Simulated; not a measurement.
Cd XVI, 33 electrons, occupied as [Ar] 3d10 4s2 4p2 4f1 (not the ground configuration).

Method: scalar-relativistic Kohn-Sham, r2SCAN, spin-polarised, spherical densities, finite nucleus; open shells are filled with parallel spins first (spin-orbit coupling, left out, can overturn this in heavy ions); meta-GGA in the generalised Kohn-Sham scheme; Fermi nuclear charge, rms radius 4.6087 fm; computed with a radial shooting solver on a logarithmic mesh with Libxc functionals.

Energy parts (eV):
part                       energy
total                 -149858.988
kinetic                156047.309
electron-nucleus      -349830.444
Hartree                 47784.306
exchange-correlation    -3860.160

Orbitals (lengths in bohr, moments of r in powers of bohr; <r^-3> diverges for s and p1/2):
orbital  occ.  eigenvalue (eV)      <r^4>  <r^-3>
1s up       1        -26958.33  4.072e-06       -
1s down     1        -26957.24  4.072e-06       -
2s up       1        -4336.229  0.0007144       -
2s down     1        -4336.008  0.0007140       -
2p up       3        -3928.027  0.0005130    4076
2p down     3        -3927.257  0.0005129    4075
3s up       1        -1103.426    0.03156       -
3s down     1        -1102.189    0.03137       -
3p up       3        -968.1172    0.03331   753.8
3p down     3        -966.6153    0.03302   754.1
3d up       5        -758.2360    0.03022   103.8
3d down     5        -756.6894    0.02976   104.0
4s up       1        -426.6110     0.6832       -
4s down     1        -417.2828     0.6888       -
4p up       2        -380.6553     0.8209   179.0
4p down     0        -371.2870     0.8224   180.0
4d up       0        -310.3973      1.095   22.83
4d down     0        -300.7915      1.065   23.26
4f up       1        -237.3911      1.428   3.544
4f down     0        -227.1030      1.275   3.802
5s up       0        -219.3539      7.168       -
5s down     0        -204.4580      6.695       -

The highest occupied level is 4f up at -237.39 eV. The configuration is held as typed, so some empty levels lie below it. The density falls to 0.001 e/bohr^3 at r = 1.95 bohr. Spin moment in Bohr magnetons: 3.

Cost: the calculation behind this needed 0.25 s on one thread (processor not recorded).
